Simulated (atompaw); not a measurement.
# zirconium: PAW (atompaw) pseudisation with LDA (PW92), scalar-relativistic reference atom.

```json
{"Element": "zirconium (Zr)", "Generator": "atompaw 4.2.0.5", "Type": "PAW", "Functional": "LDA (PW92)", "Relativity": "scalar-relativistic", "Frozen core": "[Kr]", "Valence charge": "4", "Reference configuration": "4d2.5 5s1.5 5p0", "Partial waves": "5s (bound): rc 3.00 bohr; 5s channel at 1.7 Ry: rc 3.00 bohr; 5p (bound, empty): rc 3.00 bohr; 5p channel at 1.05 Ry: rc 3.00 bohr; 4d (bound): rc 3.00 bohr; 4d channel at 2.1 Ry: rc 3.00 bohr", "Local potential": "bessel scheme, radius 2.75 bohr", "Core correction": "smooth core density matched at 1.75 bohr", "Augmentation charge": "sinc compensation charge, radius 2.25 bohr; PAW radius 3.00 bohr; waves and projectors: custom polynom vanderbiltortho"}
```

All-electron outer shells of the reference configuration (LDA (PW92), scalar-relativistic, ld1.x):

```tsv
shell	level (eV)	outermost node (bohr)	outermost maximum (bohr)
4s	-53.41	0.55	1.08
4p	-31.47	0.56	1.17
5s	-4.29	1.47	3.15
4d	-3.05	0.58	1.63
5p	-1.39	1.71	4.26
```

**Question.** Does the generator finish with these settings?

**Answer.** Yes, a potential is produced.

**Question.** Estimate the cutoffs (Ry, on a coarse ladder) from which the occupation-weighted sum of valence levels, in a spherical-Bessel basis at the reference potential, stays within 10 and 1 mRy of its value at 400 Ry.

**Answer.** 10 Ry and 15 Ry.

**Question.** Does the potential have ghost states?

**Answer.** Ghost state, extra bound levels that the all-electron valence spectrum of the same l lacks: p at -28.9 eV. A true bound ghost makes a file unfit for plane-wave use.

**Question.** Is the overlap operator S = 1 + Σ q|β⟩⟨β| positive definite (Bessel basis up to 400 Ry)?

**Answer.** Yes: its lowest eigenvalue is 0.24 (s channel).

**Question.** Which valence shell sets the plane-wave cutoff?

**Answer.** 4d: its level needs 10 Ry to come within 1 mRy, against 6 Ry for 5s.

Time and hardware: the atompaw run behind this took 5 s on one thread (processor not recorded).
